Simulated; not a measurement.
Someone proposes this structure and relaxes it. SiCl2(OH)2, start shape: trigonal monopyramidal, Cl at the apex.

```xyz
7

Si     0.2523     0.0000    -0.0415
Cl     0.2523     0.0000     2.0070
Cl     2.3008     0.0000    -0.0415
O     -0.5989     1.4742    -0.0415
H     -0.8038     1.8292    -0.9206
O     -0.5989    -1.4742    -0.0415
H     -0.8038    -1.8292    -0.9206
```
Charge 0, spin multiplicity 1.

Question: Does this structure survive relaxation with B3LYP (VWN5)-D3(BJ)/def2-TZVP, restricted as run, and what comes out?

Answer: After 16 energy evaluations the energy has fallen by 44.4 kcal/mol and the intended bonds are there, in a shape that is tetrahedral. The end point (Cs): first-order saddle, 211i cm⁻¹. The lowest imaginary mode moves mainly H7, H5. The symmetry of the start probably held the run here.
Followed downhill from there, the structure relaxes by a further 1.36 kcal/mol and now the bonds are those of the previous point, in a shape that is tetrahedral (now against before: another conformation, H–O–Si–O torsions 52/169° against 98°). The end point (C1): minimum.

Final distances Si1–Cl2 2.037 Å, Si1–Cl3 2.056 Å, Si1–O4 1.626 Å, Si1–O6 1.619 Å; angles at Si1 107, 108, 109, 109, 112, 112°.

Bonds are judged by distance (1.2 times the sum of covalent radii, 1.32 for bridging hydrogen, 1.5 where pieces are held stiffly; atoms across a flat four-ring of two O, N, S or halogen bridges, and doubly bridged s-block atoms, are not joined).
